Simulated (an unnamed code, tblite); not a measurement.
Cost and result up the ladder for C₁₇H₂₆N, a doped nanocrystal cut from the lattice of diamond (N on an inner site) (44 atoms). Charge 0, multiplicity 2. Geometry: r2SCAN-D4/def2-SVP.

| atom | x (Å) | y (Å) | z (Å) |
| --- | --- | --- | --- |
| C1 | -0.7708 | -1.2828 | 1.2580 |
| C2 | -1.6173 | -1.8259 | -1.0299 |
| C3 | -1.2202 | 1.2296 | 0.8952 |
| C4 | 0.6474 | -2.5403 | -0.3707 |
| C5 | 1.0561 | 0.5113 | 1.5572 |
| N6 | 0.1719 | -0.1054 | -0.7056 |
| C7 | -0.2732 | 2.3699 | -1.1146 |
| C8 | 1.9987 | 1.6530 | -0.4537 |
| C9 | 0.5914 | 2.9447 | 1.1600 |
| C10 | -2.0131 | -1.6838 | 0.4460 |
| C11 | 0.2705 | -2.4042 | 1.1106 |
| C12 | -0.5814 | -2.9392 | -1.1883 |
| C13 | -0.2024 | 0.0794 | 0.7816 |
| C14 | -1.0318 | -0.5117 | -1.5224 |
| C15 | -0.6541 | 2.5503 | 0.3616 |
| C16 | 1.1861 | -1.2114 | -0.8771 |
| C17 | 1.6317 | 1.8292 | 1.0266 |
| C18 | 0.7632 | 1.2691 | -1.2472 |
| H19 | -1.0398 | -1.1496 | 2.3265 |
| H20 | -2.5230 | -2.0353 | -1.6455 |
| H21 | -1.4673 | 1.3222 | 1.9689 |
| H22 | -2.1689 | 0.9961 | 0.3715 |
| H23 | 1.4625 | -3.2924 | -0.4856 |
| H24 | 0.7485 | 0.6228 | 2.6134 |
| H25 | 1.8429 | -0.2692 | 1.5376 |
| H26 | -1.1687 | 2.1847 | -1.7363 |
| H27 | 0.1893 | 3.3092 | -1.4938 |
| H28 | 2.8220 | 0.9248 | -0.5747 |
| H29 | 2.3675 | 2.6217 | -0.8605 |
| H30 | 0.3313 | 3.1010 | 2.2235 |
| H31 | 1.0054 | 3.8979 | 0.7705 |
| H32 | -2.3960 | -2.6530 | 0.8224 |
| H33 | -2.8324 | -0.9500 | 0.5550 |
| H34 | -0.1672 | -3.3562 | 1.4708 |
| H35 | 1.1722 | -2.2135 | 1.7204 |
| H36 | -0.9908 | -3.9033 | -0.8265 |
| H37 | -0.3093 | -3.0609 | -2.2548 |
| H38 | -1.7890 | 0.2941 | -1.4659 |
| H39 | -0.6577 | -0.5808 | -2.5673 |
| H40 | -1.4326 | 3.3388 | 0.4488 |
| H41 | 2.1096 | -0.9354 | -0.3323 |
| H42 | 1.4046 | -1.2319 | -1.9672 |
| H43 | 2.5453 | 2.0839 | 1.6061 |
| H44 | 0.9890 | 1.0027 | -2.3123 |

The unnamed code on 2 threads of AMD EPYC 7R13 on a shared host and a share (18 GiB) of an NVIDIA H100 80GB HBM3; xTB runs through tblite. Times are rough, summed over both states, and most runs start from the orbitals of an earlier one. PBE0-D4/def2-TZVP serves as the yardstick here, not as an exact answer. The other state is a singlet.

The xTB rows come from tblite. Single mean-field runs in def2-TZVP are fitted with def2-universal-jkfit.

Raw xTB energies of ions are shifted by several eV, and xTB has no spin-polarisation term.

| level | functions | wall time |
| --- | --- | --- |
| GFN2-xTB | 98 | – |
| GFN1-xTB | 124 | – |
| PBE-D4/def2-TZVP | 714 | 11 s |
| PBE0-D4/def2-TZVP (with forces) | 714 | 16 s |

Estimate what each level gives for the vertical IE (eV).


| level | vertical IE (eV) | difference from PBE0-D4/def2-TZVP (eV) |
| --- | --- | --- |
| GFN2-xTB | 4.66 | 2.74 |
| GFN1-xTB | 5.44 | 3.52 |
| PBE-D4/def2-TZVP | 2.32 | 0.39 |
| PBE0-D4/def2-TZVP (with forces) | 1.92 | 0.00 |
